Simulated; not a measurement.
Valence configurations of Po. All-electron calculation, Dirac Kohn-Sham, PBE, spin-unpolarised, spherical densities, finite nucleus; open shells are shared between the two j in proportion to 2j + 1; Fermi nuclear charge, rms radius 5.5628 fm. Program: a radial shooting solver on a logarithmic mesh with Libxc functionals. Energies are relative to [Hg] 6p4; eigenvalues in eV.

valence                     E (eV)  e(4f5/2)  e(4f7/2)  e(5d3/2)  e(5d5/2)  e(6p1/2)
[Hg] 6p4                     0.000   -175.74   -169.76   -35.098   -31.659    -7.407
[Xe] 4f13.5 5d10 6s2 6p4.5  85.692   -186.05   -179.99   -38.377   -34.768    -8.074
[Xe] 4f13 5d10 6s2 6p5      176.29   -196.52   -190.38   -41.704   -37.926    -8.740
[Xe] 4f13 5d9 6s2 6p6       210.65   -203.00   -196.85   -46.297   -42.377    -9.982
[Xe] 4f14 5d9 6s2 6p5       28.961   -182.04   -176.06   -39.627   -36.045    -8.664
[Xe] 4f14 5d9.5 6s2 6p4.5   14.051   -178.88   -172.90   -37.371   -33.860    -8.040
[Xe] 4f14 5d10 6s1 6p5      11.147   -177.42   -171.45   -36.640   -33.179    -8.144

NIST lists [Hg] 6p4 as the ground configuration; this level of theory agrees among the configurations tried. The energies are those of spherical spin-averaged densities, not of single terms.

Run times: 7 timed runs behind this took 0.23 to 0.33 s of wall time each (median 0.29 s), on one thread (processor not recorded).
